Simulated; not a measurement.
All-electron atom: the chromium ion Cr18+ in [He] 2s1.5 2p2.5 (fractional occupations, a model configuration).

All-electron calculation, scalar-relativistic Kohn-Sham, MS2 meta-GGA, spin-unpolarised, spherical densities, finite nucleus; meta-GGA in the generalised Kohn-Sham scheme; Fermi nuclear charge, rms radius 3.6452 fm. Program: a radial shooting solver on a logarithmic mesh with Libxc functionals.

Energy parts (eV):
total: -21573.048
kinetic: 21851.013
electron-nucleus: -45437.673
Hartree: 2693.173
exchange-correlation: -679.562

Orbitals (lengths in bohr, moments of r in powers of bohr; <r^-3> diverges for s and p1/2; r(max) is where P^2 peaks):
orbital  occ.  eigenvalue (eV)       <r^4>   r(max)  <r^-3>  <1/r>
1s          2        -6818.479  0.00007370  0.04154       -  23.97
2s        1.5        -1416.673     0.01247   0.2323       -  5.479
2p        2.5        -1335.284    0.008653   0.1854   438.0  5.370
3s          0        -571.1182      0.3361   0.6201       -  2.249
3p          0        -546.2285      0.3068   0.5931   112.2  2.212

The highest occupied level is 2p at -1335.3 eV. The density falls to 0.001 e/bohr^3 at r = 0.85 bohr.

Time and hardware: the run behind this took 0.05 s of wall time on one thread (processor not recorded).
